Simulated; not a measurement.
`[CH3][GeH]([SiH3])[Cl]` + `[CH3][AlH][TeH]` → `[CH3][AlH][Te][SiH3]` + `[CH3][GeH2][Cl]`  (cleavage of the Si–Ge bond)

Isolated molecules relaxed with PBE0-D4/def2-TZVP; ΔE leaves out vibrations. CCSD(T)/CBS adds triple-zeta CCSD(T) − MP2 to the extrapolated MP2 energy (def2 sets, frozen cores). DFT in def2-TZVPP. Elements past krypton have def2 core potentials. For Ge, Te outer-core shells are correlated without core-valence functions, which leaves a few kJ/mol of doubt a bond. Scalar relativity is left out up to krypton. One conformer a species, not always the lowest.

`[CH3][GeH]([SiH3])[Cl]`:

```xyz
11

C     0.044   -1.073   -1.471
Ge    0.604   -0.440    0.283
Si   -0.486    1.548    1.018
Cl    0.030   -1.981    1.710
H    -1.038   -1.202   -1.491
H     0.521   -2.031   -1.684
H     0.333   -0.352   -2.238
H     2.140   -0.355    0.374
H    -1.955    1.334    0.982
H    -0.135    2.677    0.114
H    -0.057    1.874    2.402
```

`[CH3][AlH][TeH]`:

Cartesian coordinates in Å:
```
C 0.842 1.084 0.466
Al -0.083 -0.336 -0.491
Te -1.937 -1.585 0.699
H 1.913 0.865 0.534
H 0.464 1.233 1.480
H 0.749 2.033 -0.073
H 0.255 -0.761 -1.980
H -2.203 -2.532 -0.635
```

`[CH3][AlH][Te][SiH3]`:

```xyz
11

C    -0.770   -0.987   -1.247
Al   -0.335    0.900   -1.458
Te    0.767    2.264    0.368
Si    0.876    0.341    1.952
H    -1.853   -1.128   -1.322
H    -0.320   -1.566   -2.061
H    -0.440   -1.420   -0.302
H    -0.647    1.702   -2.789
H     1.687   -0.771    1.393
H     1.516    0.836    3.196
H    -0.481   -0.172    2.270
```

`[CH3][GeH2][Cl]`:

Cartesian coordinates in Å:
```
C 0.871 0.281 -0.546
Ge -0.612 -0.353 0.533
Cl -2.359 0.799 -0.021
H 1.041 1.341 -0.356
H 0.645 0.142 -1.604
H 1.776 -0.276 -0.299
H -0.399 -0.112 2.035
H -0.963 -1.822 0.258
```

Is it downhill or uphill in electronic energy at CCSD(T)/CBS, and by how much? (Best estimate.)

The calculation gave: Downhill: ΔE = -47.5 kJ/mol.

What do these levels give: PBE-D4, r2SCAN-D4, ωB97X-V, PBE0, HF/def2-TZVPP, SCS-MP2/def2-TZVPP? (Best estimate.)

The program gave: PBE-D4 -39.3, r2SCAN-D4 -43.8, ωB97X-V -44.3, PBE0 -42.2, HF/def2-TZVPP -49.2, SCS-MP2/def2-TZVPP -50.3 kJ/mol.

Largest T1 diagnostic among the species: 0.011.

From PBE to PBE0 (25 % exact exchange), in def2-TZVPP and without D4, ΔE moves by −4.8 kJ/mol. The D4 term adds −3.2 kJ/mol with B3LYP and −1.6 kJ/mol with PBE0; it sums over pairs of atoms, weighted by their polarisabilities, and B3LYP, whose exchange is more repulsive, gets the larger term.

B3LYP here is the variant with VWN-RPA as its local correlation; programs differ in this.

Wall times of runs on species here (8 to 11 atoms): PBE-D4/def2-TZVPP single point (4 runs), 2.7 to 3.3 s each; PBE0-D4/def2-TZVPP single point (4 runs), 3.1 to 5.5 s each; r2SCAN-D4/def2-TZVPP single point (4 runs), 5.5 to 6.5 s each; PBE0-D4/def2-TZVP relaxation (4 runs), 16 to 38 s each; PBE0-D4/def2-TZVP vibrational analysis (3 runs), 1.7 to 3.1 min each; CCSD(T)/def2-TZVPP single point (4 runs), 81 s to 4.3 min each. They ran on 2 to 4 threads of Arm Neoverse V1 or Arm Neoverse V2 (where recorded). Some hosts were shared, and the program was a development build.
